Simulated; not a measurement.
Values are calculated unless marked as measured or tabulated.
Task: Spin polarisation of the 7s1 shell in neutral roentgenium. Start: [Rn] 5f14 6d10 7s(up 0.5, down 0.5); electrons of 7s are moved from spin down to spin up, other shells keep equal spins. Level of theory: scalar-relativistic Kohn-Sham, LDA (Slater exchange, Perdew-Wang correlation), spin-polarised, spherical densities, finite nucleus; Fermi nuclear charge, rms radius of each element as measured or else 0.836 A^(1/3) + 0.57 fm (a radial shooting solver on a logarithmic mesh with Libxc functionals). Estimate the energy gained and the exchange splitting at a moment of 1 Bohr magnetons.

Result: At moment 1 the spin-polarisation energy is -0.124 eV and the 7s exchange splitting 0.499 eV, that is 0.499 eV per Bohr magneton; E = -I m^2/4 would give I = 0.497 eV.

Run times: two timed runs behind this needed 0.37 s of wall time each, on one thread (processor not recorded).
